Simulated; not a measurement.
Problem. These are the eigenvalues of the occupied orbitals of an atom or ion with whole-number occupations (eV). All-electron calculation, scalar-relativistic Kohn-Sham, PBE, spin-polarised, spherical densities, point nucleus. Program: a radial shooting solver on a logarithmic mesh with Libxc functionals.

| orbital | eigenvalue |
|---|---|
| 1s up | -104245.4 |
| 1s down | -104245.4 |
| 2s up | -19158.69 |
| 2s down | -19158.68 |
| 2p up | -16134.49 |
| 2p down | -16134.49 |
| 3s up | -4753.332 |
| 3s down | -4753.327 |
| 3p up | -3904.181 |
| 3p down | -3904.177 |
| 3d up | -3118.980 |
| 3d down | -3118.976 |
| 4s up | -1167.163 |
| 4s down | -1167.156 |
| 4p up | -889.4675 |
| 4p down | -889.4600 |
| 4d up | -593.5678 |
| 4d down | -593.5594 |
| 4f up | -273.7638 |
| 4f down | -273.7549 |
| 5s up | -243.7162 |
| 5s down | -243.7000 |
| 5p up | -160.8816 |
| 5p down | -160.8623 |
| 5d up | -70.4664 |
| 5d down | -70.4334 |
| 6s up | -36.2500 |
| 6s down | -36.1618 |
| 6p up | -17.8466 |
| 6p down | -17.6906 |
| 7s up | -4.2965 |
| 7p up | -1.8288 |

Which element is it, and in what charge state? The configuration may be excited. Open shells, if any, are filled with parallel spins first.

Solution. Z = 88, radium, charge 0: Ra in [Rn] 7s1 7p1. The list shows which subshells hold electrons but not how many an open one holds; the 1s level, -3830.9 hartree, gives Z - s = 87.5 by -(Z - s)^2/2, which with screening and relativity narrows Z to a few neighbours, and the depths of the outer levels then fix element, charge and occupations together.

Timing: the run behind this took 0.48 s of wall time on one thread of Arm Neoverse N1. The host was shared with other jobs, which can slow a run.
